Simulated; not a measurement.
Cost and result for the atomization energy of C$_{2}$H$_{5}$GeNO (`N=C1[CH2][GeH2][O]1`) (10 atoms, 10 bonds).

```xyz
10

N    -1.718   -1.306   -0.310
C    -0.667   -0.657   -0.101
C    -0.489    0.849   -0.242
Ge    1.352    0.506    0.309
O     0.544   -1.150    0.297
H    -1.568   -2.301   -0.143
H    -0.647    1.203   -1.259
H    -1.115    1.418    0.443
H     1.818    0.875    1.723
H     2.490    0.564   -0.716
```

Charge 0, multiplicity 1. Correlated methods include outer-core shells of Ge, which these sets cover unevenly. Scalar relativity is left out up to krypton. The structure was optimised at the PBE0-D4/def2-TZVP level. It is one conformer, not always the lowest. Program: an electronic-structure code. All runs use 4 threads of an Arm Neoverse V1 on a shared host. Times are those of one run each, without the atoms' runs, and a repeat can differ threefold. Electronic energies, without spin–orbit coupling; frozen cores. CCSD(T)/CBS adds CCSD(T) − MP2 in def2-TZVPP to the MP2 limit, and its time is that of the two runs behind it. T1 = 0.014. With those shells the extrapolation isn't a true limit. B3LYP takes the VWN-RPA correlation (the form of Gaussian; ORCA's B3LYP/G).

CCSD(T)/CBS is a level of theory with its own doubt, some kJ/mol a heavy atom from the limit and from the frozen cores, so smaller differences don't rank the functionals.

```json
{"level": "PBE-D4/def2-TZVPP (with forces)", "functions": "242", "wall time": "2.8 s"}
{"level": "PBE0-D4/def2-TZVPP", "functions": "242", "wall time": "3.5 s"}
{"level": "r2SCAN-D4/def2-TZVPP (with forces)", "functions": "242", "wall time": "5.5 s"}
{"level": "B3LYP-D4/def2-TZVPP (with forces)", "functions": "242", "wall time": "5.5 s"}
{"level": "B2PLYP/def2-TZVPP", "functions": "242", "wall time": "6.5 s"}
{"level": "ωB97X-V/def2-TZVPP", "functions": "242", "wall time": "8.5 s"}
{"level": "ωB97M-V/def2-TZVPP (with forces)", "functions": "242", "wall time": "13 s"}
{"level": "MP2/def2-QZVPP", "functions": "467", "wall time": "26 s"}
{"level": "CCSD(T)/def2-TZVPP", "functions": "242", "wall time": "3.5 min"}
{"level": "CCSD(T)/CBS(def2)", "functions": "–", "wall time": "3.9 min"}
```

Question: What atomization energy does each give, and how far from CCSD(T)/CBS? (An estimate is asked.)

Answer: Computed: 
```json
{"level": "PBE-D4/def2-TZVPP (with forces)", "atomization (kcal/mol)": "935.1", "difference from CCSD(T)/CBS": "29.9", "per bond": "3.0"}
{"level": "PBE0-D4/def2-TZVPP", "atomization (kcal/mol)": "909.0", "difference from CCSD(T)/CBS": "3.8", "per bond": "0.4"}
{"level": "r2SCAN-D4/def2-TZVPP (with forces)", "atomization (kcal/mol)": "908.5", "difference from CCSD(T)/CBS": "3.3", "per bond": "0.3"}
{"level": "B3LYP-D4/def2-TZVPP (with forces)", "atomization (kcal/mol)": "903.1", "difference from CCSD(T)/CBS": "-2.1", "per bond": "-0.2"}
{"level": "B2PLYP/def2-TZVPP", "atomization (kcal/mol)": "895.3", "difference from CCSD(T)/CBS": "-9.9", "per bond": "-1.0"}
{"level": "ωB97X-V/def2-TZVPP", "atomization (kcal/mol)": "910.6", "difference from CCSD(T)/CBS": "5.4", "per bond": "0.5"}
{"level": "ωB97M-V/def2-TZVPP (with forces)", "atomization (kcal/mol)": "906.3", "difference from CCSD(T)/CBS": "1.1", "per bond": "0.1"}
{"level": "MP2/def2-QZVPP", "atomization (kcal/mol)": "915.1", "difference from CCSD(T)/CBS": "9.9", "per bond": "1.0"}
{"level": "CCSD(T)/def2-TZVPP", "atomization (kcal/mol)": "880.8", "difference from CCSD(T)/CBS": "-24.4", "per bond": "-2.4"}
{"level": "CCSD(T)/CBS(def2)", "atomization (kcal/mol)": "905.2", "difference from CCSD(T)/CBS": "0.0", "per bond": "0.0"}
```

The D4 term adds +8.0 kcal/mol with B3LYP and +4.2 kcal/mol with PBE0; it sums over pairs of atoms, weighted by their polarisabilities, and B3LYP, whose exchange is more repulsive, gets the larger term. In def2-TZVPP, CCSD(T) changes the Hartree–Fock value by +269.7 kcal/mol (the triples alone add +19.0 kcal/mol) and MP2 changes it by +289.6 kcal/mol; breaking electron pairs costs correlation energy, which Hartree–Fock lacks. From PBE to PBE0 (25 % exact exchange), in def2-TZVPP and without D4, the atomization energy moves by −25.3 kcal/mol: exact exchange takes away binding that semilocal exchange gives to molecules.

For some Ge, Se and Sn compounds the MP2-based and the directly extrapolated limit differ by 10 to 25 kJ/mol.
